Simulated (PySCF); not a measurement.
Al2(mu-OMe)2(H)4 (C2H10Al2O2), SMILES [O]([AlH2])C.[O](C)[AlH2] (of the two monomers; the molecule is their bridged dimer), neutral, multiplicity 1. Atoms are numbered in the order given.

```xyz
16

Al     0.0000     0.0000     1.4340
Al     0.0000     0.0000    -1.4340
O     -1.2006    -0.2250     0.0000
C     -2.6049     0.0290     0.0000
H     -2.8887     0.6156     0.8988
H     -3.1702    -0.9262     0.0000
H     -2.8887     0.6156    -0.8988
H     -0.4055     1.3415     2.2089
H      0.4055    -1.3415     2.2089
O      1.2006     0.2250     0.0000
C      2.6049    -0.0290     0.0000
H      2.8887    -0.6156    -0.8988
H      2.8887    -0.6156     0.8988
H      3.1702     0.9262     0.0000
H     -0.4055     1.3415    -2.2089
H      0.4055    -1.3415    -2.2089
```

The structure is a stationary point at PBE-D3(BJ)/def2-SVP. The isomer is the one that the SMILES or the coordinates give; other isomers of the formula were not compared.

Calculation: PBE/pcSseg-1 in PySCF.

GIAO shieldings, no solvent; atoms alike by connectivity are averaged. δ = σ(ref) − σ: ¹⁷O against H2O (σ = 334.3 ppm); ¹³C against TMS (σ = 182.0 ppm); ¹H against TMS (σ = 31.49 ppm), references at their B3LYP-D3(BJ)/def2-TZVP geometries, non-relativistic.

Computed chemical shifts:
| nucleus | atoms | count | δ (ppm) |
|---|---|---|---|
| ¹⁷O | O3, O10 | 2 | 24.5 |
| ¹³C | C4, C11 | 2 | 58.0 |
| ¹H | H8, H9, H15, H16 | 4 | 4.80 |
| ¹H | H5, H6, H7, H12, H13, H14 | 6 | 4.30 |
